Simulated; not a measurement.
`C[CH](C)[SnH2][CH](C)C` + `C[O][InH][CH3]` → `C[CH](C)[SnH3]` + `C[O][In]([CH3])[CH](C)C`  (redistribution)

Gas-phase electronic energies from the program, PBE0-D4/def2-TZVP geometries. CCSD(T)/CBS is the MP2 limit (def2-TZVPP, def2-QZVPP) plus CCSD(T) − MP2 in def2-TZVPP, frozen cores. Functionals use def2-TZVPP. B3LYP here is the variant with VWN-RPA as its local correlation; programs differ in this. def2 core potentials past Kr. For In, Sn outer-core shells are correlated without core-valence functions, which leaves a few kJ/mol of doubt a bond. Each species was taken in one conformer, which may not be the lowest.

`C[CH](C)[SnH2][CH](C)C`:

```xyz
23

C     2.211    1.376   -1.554
C     1.153    0.388   -1.088
C    -0.035    0.348   -2.038
Sn    0.533    0.831    0.941
C    -0.902   -0.620    1.676
C    -0.458   -2.034    1.331
C    -2.309   -0.330    1.175
H     2.552    1.133   -2.567
H     3.089    1.381   -0.903
H     1.818    2.398   -1.584
H     1.601   -0.611   -1.038
H     0.292    0.125   -3.061
H    -0.768   -0.412   -1.757
H    -0.555    1.311   -2.071
H    -0.164    2.403    0.966
H     1.920    0.834    1.957
H    -0.886   -0.503    2.765
H    -0.421   -2.192    0.249
H     0.533   -2.267    1.732
H    -1.158   -2.773    1.738
H    -2.647    0.671    1.452
H    -3.025   -1.049    1.592
H    -2.375   -0.408    0.086
```

`C[O][InH][CH3]`:

Cartesian coordinates in Å:
```
C -1.680 0.540 -0.725
O -1.544 -0.486 0.211
In 0.203 -1.068 0.981
C 1.855 0.059 0.216
H -0.728 1.016 -1.009
H -2.140 0.163 -1.648
H -2.333 1.334 -0.335
H -0.043 -2.346 2.085
H 2.798 -0.280 0.643
H 1.896 -0.047 -0.870
H 1.716 1.115 0.450
```

`C[CH](C)[SnH3]`:

Cartesian coordinates in Å:
```
C 1.331 0.263 0.786
C 0.007 -0.360 0.371
C -1.180 0.392 0.955
Sn -0.145 -0.478 -1.783
H 2.190 -0.297 0.407
H 1.417 0.299 1.879
H 1.420 1.292 0.424
H -0.023 -1.398 0.718
H -1.115 0.428 2.049
H -1.212 1.427 0.601
H -2.134 -0.075 0.698
H -0.116 1.107 -2.430
H -1.608 -1.236 -2.244
H 1.169 -1.363 -2.433
```

`C[O][In]([CH3])[CH](C)C`:

```xyz
20

C    -0.528    0.642    2.817
O     0.121    0.426    1.604
In   -0.782   -0.130   -0.106
C    -2.898   -0.350    0.167
C     0.841   -0.270   -1.529
C     1.831   -1.330   -1.063
C     1.514    1.090   -1.665
H    -0.138   -0.030    3.595
H    -0.368    1.671    3.168
H    -1.619    0.484    2.775
H    -3.395   -0.635   -0.760
H    -3.086   -1.114    0.924
H    -3.315    0.594    0.522
H     0.421   -0.566   -2.495
H     2.691   -1.378   -1.745
H     2.219   -1.102   -0.067
H     1.391   -2.331   -1.028
H     1.883    1.450   -0.701
H     0.842    1.853   -2.069
H     2.376    1.026   -2.342
```

(1) Is it downhill or uphill in electronic energy at CCSD(T)/CBS, and by how much? (An estimate is asked.)

(2) What do these levels give: PBE-D4, r2SCAN-D4, B3LYP-D4, ωB97M-V, B2PLYP, r2SCAN, B3LYP, HF/def2-TZVPP, HF/def2-QZVPP, SCS-MP2/def2-QZVPP, HF/CBS(def2), CCSD/CBS(def2)? (Best estimate.)

Largest T1 diagnostic among the species: 0.015.

Answers

(1) Computed: Uphill: ΔE = +1.0 kcal/mol.

(2) The calculation gave: PBE-D4 0.4, r2SCAN-D4 0.2, B3LYP-D4 0.7, ωB97M-V 1.2, B2PLYP -0.2, r2SCAN -0.1, B3LYP -0.8, HF/def2-TZVPP 0.7, HF/def2-QZVPP 0.8, SCS-MP2/def2-QZVPP 0.6, HF/CBS(def2) 0.8, CCSD/CBS(def2) 1.0 kcal/mol.

The D4 term adds +1.4 kcal/mol with B3LYP and +0.9 kcal/mol with PBE0; it sums over pairs of atoms, weighted by their polarisabilities, and B3LYP, whose exchange is more repulsive, gets the larger term.

Wall times of runs on species here (11 to 23 atoms): PBE0-D4/def2-TZVPP single point (4 runs), 2.7 to 5.5 s each on 2 to 6 threads, plus one NVIDIA H100 GPU for 2 of the runs; B3LYP-D4/def2-TZVPP single point (4 runs), 3.1 to 6.5 s each on 2 to 6 threads, plus one NVIDIA H100 GPU for 2 of the runs; B97M-V/def2-TZVPP single point (3 runs), 5.5 to 10 s each on 2 to 4 threads, plus one NVIDIA H100 GPU for one of the runs; wB97M-V/def2-TZVPP single point (4 runs), 8.5 to 12 s each on 2 to 6 threads, plus one NVIDIA H100 GPU for 2 of the runs; PBE0-D4/def2-TZVP relaxation (4 runs), 18 to 45 s each on 2 to 6 threads, plus one NVIDIA H100 GPU for 2 of the runs; PBE0-D4/def2-TZVP vibrational analysis (2 runs), 2.1 to 3.1 min each on 4 threads. They ran on AMD EPYC 7R13 or Arm Neoverse V2 (where recorded). Some hosts and some GPUs were shared, and the program was a development build.
